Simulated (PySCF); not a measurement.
O4Os (SMILES [O]=[Os](=[O])(=[O])=[O]), singlet, at a GFN2-xTB geometry (such geometries of metal compounds can be far from the true shape) (core potentials on Os). Base run: CAMB3LYP/def2-SV(P) (PySCF).

The PySCF input:
```python
from pyscf import gto, scf, dft

mol = gto.Mole()
mol.atom = '''
    Os    0.000000   -0.000000    0.000000
    O     1.112794    0.658356   -0.975418
    O     0.738504   -0.820376    1.185234
    O    -0.936291   -1.009404   -0.853021
    O    -0.915007    1.171423    0.643205
'''
mol.basis = 'def2-sv(p)'
mol.ecp = {'Os': 'def2-sv(p)'}
mol.charge = 0
mol.spin = 0
mol.verbose = 3
mol.build()

mf = dft.RKS(mol)
mf.xc = 'camb3lyp'
mf.kernel()
```

Variants of this job, named by their change:

```tsv
change	ΔE vs base (kcal/mol)	<S^2>	SCF cycles	outcome
base	0.000	0.000	10	converged
charge = 0; multiplicity = 3; reference = restricted open-shell	99.5	2.000	36	converged
charge = -1; multiplicity = 2	-30.09	0.754	29	converged
reference = unrestricted	0.000	0.000	10	converged
charge = 1; multiplicity = 4	-	-	50	not converged
charge = 2; multiplicity = 1	-	-	50	not converged
charge = 0; multiplicity = 3	-	-	50	not converged
charge = 0; multiplicity = 5	-	-	50	not converged
charge = -1; multiplicity = 2; reference = restricted open-shell	-29.48	0.750	27	converged
charge = 1; multiplicity = 2	___	___	37	converged
```

Question: Fill in the missing entries.

Answer: 
- charge = 1; multiplicity = 2, ΔE vs base (kcal/mol): 300.0
- charge = 1; multiplicity = 2, <S^2>: 0.836

Open shells are given as the SCF converged; they aren't shown to be the lowest states, and a large step between rows can be another state.

All states are at the same geometry, so the differences are vertical. Another spin state of an ion may lie lower. Anions depend strongly on diffuse functions, and one that lies above the neutral species isn't bound at this level. A row whose <S^2> is well above S(S+1) is a mixture of spin states.
